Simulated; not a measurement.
A nudged elastic band was laid between two geometries of CH2BrClO (6 atoms, charge 0, multiplicity 1).

All numbers below come from RKS PBE-D4/def2-mTZVP.

| Item | Value |
| --- | --- |
| movable images | 7 |
| climbing image | yes |
| spring | 5.0 eV/Å² |
| optimiser | quadratic models (default) |
| start path | through a guess of the saddle point |
| force threshold | 0.03 eV/Å |
| iteration limit | 60 |
| end points | relaxed |

Image 0:

```xyz
6
Properties=species:S:1:pos:R:3
O 0.592 0.981 0.280
C -0.160 -0.148 0.243
Cl 0.835 -1.653 -0.044
Br -1.606 -0.064 -1.145
H 1.052 1.092 -0.579
H -0.671 -0.272 1.198
```

Image 8:

```xyz
6
Properties=species:S:1:pos:R:3
O 0.956 0.662 -0.128
C -0.043 -0.235 0.147
Cl 0.666 -1.872 0.125
Br -1.563 -0.086 -1.186
H 0.567 1.561 -0.116
H -0.541 -0.094 1.112
```

**Question.** What changes between the two ends?

**Answer.** No bond is made or broken. The dihedral H5–O1–C2–Br4 goes from -63 to 58°.

**Question.** What energy profile does the band end with?

**Answer.** It converged. The highest image is number 5 of 0 to 8, 17.5 kJ/mol above the first end and 1.9 kJ/mol above the last; the last end lies 15.6 kJ/mol above the first. A vibrational analysis at the climbing image gives one clearly imaginary mode, 298i cm⁻¹: a first-order saddle point.

```json
{"image": "0", "path coordinate (Å)": "0.00", "energy (kJ/mol)": "0.0", "dihedral H5–O1–C2–Br4 (°)": "-63"}
{"image": "1", "path coordinate (Å)": "0.19", "energy (kJ/mol)": "1.4", "dihedral H5–O1–C2–Br4 (°)": "-49"}
{"image": "2", "path coordinate (Å)": "0.38", "energy (kJ/mol)": "5.4", "dihedral H5–O1–C2–Br4 (°)": "-34"}
{"image": "3", "path coordinate (Å)": "0.57", "energy (kJ/mol)": "11.2", "dihedral H5–O1–C2–Br4 (°)": "-17"}
{"image": "4", "path coordinate (Å)": "0.75", "energy (kJ/mol)": "16.0", "dihedral H5–O1–C2–Br4 (°)": "1"}
{"image": "5", "path coordinate (Å)": "0.94", "energy (kJ/mol)": "17.5", "dihedral H5–O1–C2–Br4 (°)": "19"}
{"image": "6", "path coordinate (Å)": "1.09", "energy (kJ/mol)": "17.0", "dihedral H5–O1–C2–Br4 (°)": "33"}
{"image": "7", "path coordinate (Å)": "1.24", "energy (kJ/mol)": "16.1", "dihedral H5–O1–C2–Br4 (°)": "46"}
{"image": "8", "path coordinate (Å)": "1.39", "energy (kJ/mol)": "15.6", "dihedral H5–O1–C2–Br4 (°)": "58"}
```

**Question.** What is the geometry of the highest image?

**Answer.** 
```xyz
6
Properties=species:S:1:pos:R:3:forces:R:3
O 0.913 0.738 0.101 -0.01 0.00 0.00
C -0.060 -0.225 0.212 0.00 0.00 0.00
Cl 0.706 -1.856 0.127 0.00 0.00 0.00
Br -1.461 -0.008 -1.207 0.00 0.00 0.00
H 0.564 1.481 -0.431 0.01 0.00 0.00
H -0.620 -0.194 1.152 0.00 0.00 0.00
```

**Question.** What are the harmonic wavenumbers there?

**Answer.** 298i, 199, 312, 417, 575, 687, 1085, 1161, 1281, 1297, 3047, 3662 cm⁻¹.

The run took 94 s on 2 threads of Arm Neoverse V1, with other jobs on the host, peak memory 0.15 GiB.
